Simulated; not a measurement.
Results of a calculation; reference values are marked as such.
Task: Sg2+, 104 electrons, occupied as [Rn] 5f14 6d3 7s1. Level of theory: scalar-relativistic Kohn-Sham, LDA (Slater exchange, Perdew-Wang correlation), spin-unpolarised, spherical densities, point nucleus (a radial shooting solver on a logarithmic mesh with Libxc functionals). Some entries of the table are withheld. Estimate them.

orbital  occ.  eigenvalue (hartree)  <r^2> (bohr^2)  r(max) (bohr)
1s          2                   (1)       0.0001688       0.006031
2s          2             -1212.966        0.002476        0.03798
2p          6             -941.1969        0.002456        0.03434
3s          2             -320.1148         0.01601         0.1091
3p          6             -247.0877         0.01855         0.1162
3d         10             -198.3415         0.01570        0.09577
4s          2             -88.77098         0.07199         0.2418
4p          6             -65.12913         0.08886         0.2669
4d         10             -46.56651         0.09581         0.2694
4f         14             -28.52770         0.08826         0.2281
5s          2             -22.07195          0.2844         0.4860
5p          6             -14.33247             (2)         0.5515
5d         10              -7.76710          0.4967         0.6105
6s          2              -4.03649           1.291            (3)
6p          6              -2.15410           2.083          1.216
5f         14              -1.76513          0.8803         0.7038
7s          1              -0.81611           7.787          2.371
6d          3              -0.75219           4.865          1.683
7p          0              -0.49239           13.93          3.179
6f          0              -0.17257           37.08            (4)

Result: 
(1) 1s eigenvalue (hartree): -6116.231
(2) 5p <r^2> (bohr^2): 0.3767
(3) 6s r(max) (bohr): 0.9943
(4) 6f r(max) (bohr): 4.740

The run behind this took 0.29 s of wall time on one thread (processor not recorded).
